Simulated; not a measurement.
Results of a calculation; reference values are marked as such.
Species: neutral mendelevium. Configuration: [Rn] 5f12.5 6d1 7s1 7p0.5 (fractional occupations, a model configuration).

Level of theory: Dirac Kohn-Sham, PBE, spin-unpolarised, spherical densities, finite nucleus; open shells fill j = l - 1/2 first; Fermi nuclear charge, rms radius 5.89 fm (estimated from 0.836 A^(1/3) + 0.57 fm) (a radial shooting solver on a logarithmic mesh with Libxc functionals).

Energy parts (Ry):
total: -71621.9549
kinetic: 92846.8308
electron-nucleus: -189674.4590
Hartree: 26349.3560
exchange-correlation: -1143.6826

Orbitals (lengths in bohr, moments of r in powers of bohr; r(max) is where P^2 peaks; r(90%) holds 90 % of the orbital's charge):
| orbital | occ. | eigenvalue (Ry) | <r^4> | r(max) | <r> | r(90%) |
|---|---|---|---|---|---|---|
| 1s1/2 | 2 | -10713.65 | 1.174e-07 | 0.006778 | 0.01181 | 0.0221 |
| 2s1/2 | 2 | -2075.802 | 0.00001510 | 0.04183 | 0.04866 | 0.0777 |
| 2p1/2 | 2 | -2011.627 | 8.324e-06 | 0.02891 | 0.03877 | 0.0666 |
| 2p3/2 | 4 | -1559.004 | 0.00001881 | 0.03909 | 0.05031 | 0.0819 |
| 3s1/2 | 2 | -539.0795 | 0.0005366 | 0.1188 | 0.1274 | 0.189 |
| 3p1/2 | 2 | -508.9253 | 0.0004450 | 0.1092 | 0.1188 | 0.181 |
| 3p3/2 | 4 | -402.1185 | 0.0008031 | 0.1292 | 0.1394 | 0.209 |
| 3d3/2 | 4 | -354.6568 | 0.0004956 | 0.09855 | 0.1196 | 0.186 |
| 3d5/2 | 6 | -334.2971 | 0.0005824 | 0.1037 | 0.1255 | 0.194 |
| 4s1/2 | 2 | -144.4780 | 0.01041 | 0.2633 | 0.2746 | 0.393 |
| 4p1/2 | 2 | -130.3327 | 0.01031 | 0.2583 | 0.2712 | 0.393 |
| 4p3/2 | 4 | -101.2093 | 0.01736 | 0.2959 | 0.3103 | 0.448 |
| 4d3/2 | 4 | -78.89356 | 0.01725 | 0.2824 | 0.3037 | 0.449 |
| 4d5/2 | 6 | -73.75302 | 0.01976 | 0.2927 | 0.3148 | 0.464 |
| 4f5/2 | 6 | -44.34684 | 0.01815 | 0.2437 | 0.2970 | 0.456 |
| 4f7/2 | 8 | -42.91032 | 0.01935 | 0.2482 | 0.3023 | 0.463 |
| 5s1/2 | 2 | -33.38118 | 0.1680 | 0.5346 | 0.5568 | 0.785 |
| 5p1/2 | 2 | -27.48474 | 0.1926 | 0.5446 | 0.5725 | 0.813 |
| 5p3/2 | 4 | -19.87926 | 0.3292 | 0.6191 | 0.6544 | 0.930 |
| 5d3/2 | 4 | -11.24753 | 0.5019 | 0.6537 | 0.7135 | 1.04 |
| 5d5/2 | 6 | -10.12564 | 0.5871 | 0.6768 | 0.7414 | 1.08 |
| 6s1/2 | 2 | -4.68242 | 4.126 | 1.119 | 1.228 | 1.75 |
| 6p1/2 | 2 | -2.91531 | 6.714 | 1.209 | 1.367 | 1.98 |
| 6p3/2 | 4 | -1.75176 | 15.09 | 1.432 | 1.657 | 2.42 |
| 5f5/2 | 6 | -0.67030 | 4.306 | 0.7949 | 1.051 | 1.68 |
| 5f7/2 | 6.5 | -0.50933 | 5.497 | 0.8121 | 1.093 | 1.77 |
| 7s1/2 | 1 | -0.35459 | 386.5 | 3.070 | 3.685 | 5.48 |
| 7p1/2 | 0.5 | -0.13114 | 1606 | 4.096 | 5.109 | 7.82 |
| 6d3/2 | 1 | -0.11425 | 500.4 | 2.139 | 3.350 | 5.67 |
| 7p3/2 | 0 | -0.08050 | 3842 | 5.086 | 6.370 | 9.74 |
| 6d5/2 | 0 | -0.07789 | 944.6 | 2.370 | 3.870 | 6.65 |

The highest occupied level is 6d3/2 at -1.554 eV. The density falls to 0.001 e/bohr^3 at r = 5.08 bohr.

The calculation behind this needed 0.19 s on one thread (processor not recorded).
